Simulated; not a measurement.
CH$_{4}$Cl$_{2}$NTa (`[CH3][Ta](=[NH])([Cl])[Cl]`). Total charge 0; spin multiplicity 1. Ta takes the def2 core potential.

```json
{"atom": "C1", "x (Å)": "-1.2631", "y (Å)": "0.4648", "z (Å)": "0.1686"}
{"atom": "Ta2", "x (Å)": "0.8015", "y (Å)": "0.1210", "z (Å)": "-0.2643"}
{"atom": "N3", "x (Å)": "1.0323", "y (Å)": "-1.5219", "z (Å)": "0.2947"}
{"atom": "Cl4", "x (Å)": "1.0650", "y (Å)": "0.2371", "z (Å)": "-2.5489"}
{"atom": "Cl5", "x (Å)": "2.0369", "y (Å)": "1.5854", "z (Å)": "1.0130"}
{"atom": "H6", "x (Å)": "-1.4596", "y (Å)": "0.3489", "z (Å)": "1.2388"}
{"atom": "H7", "x (Å)": "-1.8946", "y (Å)": "-0.2530", "z (Å)": "-0.3637"}
{"atom": "H8", "x (Å)": "-1.5436", "y (Å)": "1.4800", "z (Å)": "-0.1365"}
{"atom": "H9", "x (Å)": "1.2251", "y (Å)": "-2.4623", "z (Å)": "0.5982"}
```

**Question.** What are the harmonic wavenumbers in cm⁻¹ at PBE0-D4/def2-TZVP (finite differences of forces, unscaled)? (Estimate.)

**Answer.** The calculation gave: 94, 125, 125, 142, 201, 217, 385, 398, 539, 541, 551, 577, 663, 1015, 1199, 1408, 1415, 3023, 3113, 3123, 3678.

**Question.** Is this a minimum?

**Answer.** Yes, all 21 modes are real.

**Question.** Give the ideal-gas thermochemistry at 298.15 K and 1 bar (rigid rotor, harmonic oscillator; point group Cs, symmetry number 1).

**Answer.** Zero-point energy 134.8 kJ/mol; H(298) − E = 159.0 kJ/mol; entropy 388.2 J/(mol·K), of which translation 179.2, rotation 120.4, vibration 88.5; G(298) − E = 43.3 kJ/mol. Modes under 100 cm⁻¹ are hindered rotations or soft bends, so the harmonic entropy is rough.

**Question.** And at 400, 500, 600, 800 and 1000 K?

**Answer.** 
```tsv
T (K)	H − E (kJ/mol)	S (J/mol/K)	G − E (kJ/mol)
400	171.9	425.3	1.8
500	185.8	456.2	-42.3
600	200.5	483.1	-89.3
800	231.9	528.1	-190.6
1000	265.3	565.3	-300.1
```

Wall times of runs on this molecule (9 atoms): PBE0-D4/def2-TZVP relaxation, 35 s; PBE0-D4/def2-TZVP vibrational analysis, 3.3 min. They ran on 4 threads (processor not recorded). The program was a development build.
